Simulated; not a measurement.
The numbers below are computed, except where a source is named.
La VI, 52 electrons, occupied as [Kr] 4d10 5s2 5p4. Code: a radial shooting solver on a logarithmic mesh with Libxc functionals. Model: Dirac Kohn-Sham, LDA (Slater exchange, Perdew-Wang correlation), spin-unpolarised, spherical densities, point nucleus; open shells are shared between the two j in proportion to 2j + 1.

Spin-orbit splittings of the eigenvalues, e(l+1/2) - e(l-1/2), with zeta = 2 splitting/(2l+1) and mean radii in bohr:

| shell | occ. | splitting (eV) | zeta (eV) | <r> j=l-1/2 | <r> j=l+1/2 |
|---|---|---|---|---|---|
| 2p | 6 | 412.6 | 275.1 | 0.08994 | 0.09604 |
| 3p | 6 | 80.40 | 53.60 | 0.2749 | 0.2870 |
| 3d | 10 | 17.22 | 6.889 | 0.2578 | 0.2616 |
| 4p | 6 | 17.29 | 11.53 | 0.6737 | 0.7008 |
| 4d | 10 | 3.016 | 1.206 | 0.7588 | 0.7683 |
| 5p | 4 | 3.111 | 2.074 | 1.621 | 1.679 |

Run time: the calculation behind this took 0.13 s on one thread (processor not recorded).
